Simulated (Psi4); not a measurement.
C4H3O (SMILES [c]1ccoc1), doublet, geometry from GFN2-xTB.

The Psi4 input:
```
memory 2 GB

molecule {
0 2
O     0.00320980    0.03712410    1.10077705
C    -0.00470459    1.13278412    0.30613156
C     0.00607725   -1.03890390    0.29073263
C    -0.00668530    0.73246643   -0.98335742
C     0.00019942   -0.67268721   -1.02298200
H    -0.00805670    2.09460371    0.77436666
H     0.01233026   -2.00397519    0.75783522
H     0.00072736   -1.30957797   -1.88156691
}

set {
  basis sto-3g
  reference uks
}

energy('bhhlyp')
print_variables()
```

Q: Give the dipole moment at the level Psi4 with BHHLYP/STO-3G.

A: 0.29 D

Q: Give the number of basis functions at the level BHHLYP/STO-3G.

A: 28

These values belong to the state on which the SCF converged, which isn't shown to be the lowest.
